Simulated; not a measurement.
`CC(C)(C)[CH2][Sn]([F])([F])[F]` + `CNC` → `C[N](C)[Sn]([F])([F])[F]` + `CC(C)(C)C`  (ligand exchange at the Sn–C bond)

Program: an electronic-structure code. Geometries: PBE0-D4/def2-TZVP. ΔE: electronic, gas phase. CBS: MP2 limit from def2 TZ/QZ plus the TZ coupled-cluster correction, frozen cores. DFT in def2-TZVPP. Elements past krypton have def2 core potentials. For Sn outer-core shells are correlated without core-valence functions, which leaves a few kJ/mol of doubt a bond. Each species was taken in one conformer, which may not be the lowest.

Problem. Is it downhill or uphill in electronic energy at CCSD(T)/CBS, and by how much? (An estimate is asked.)

Solution. Computed: Uphill: ΔE = +10.3 kJ/mol.

Problem. What do these levels give: revPBE-D4, BHLYP-D4, revPBE, r2SCAN, PBE0, CCSD(T)/def2-TZVPP? (An estimate is asked.)

Solution. The program gave: revPBE-D4 13.8, BHLYP-D4 11.9, revPBE 10.3, r2SCAN 11.1, PBE0 13.3, CCSD(T)/def2-TZVPP 10.4 kJ/mol.

Largest T1 diagnostic among the species: 0.014.

In def2-TZVPP, CCSD(T) changes the Hartree–Fock value by +11.1 kJ/mol (the triples alone add +0.7 kJ/mol) and MP2 changes it by +11.6 kJ/mol. At CCSD(T), def2-SVP lies −5.6 kJ/mol from the extrapolated value and def2-TZVPP +0.1 kJ/mol.

Wall-clock times of runs on species here: PBE0-D4/def2-TZVP vibrational analysis (2 runs), 67 s to 1.9 min each. They ran on 2 threads of AMD EPYC 7R13 (where recorded), plus one NVIDIA H100 GPU for one of the runs. Some shared hosts and GPUs; development build.
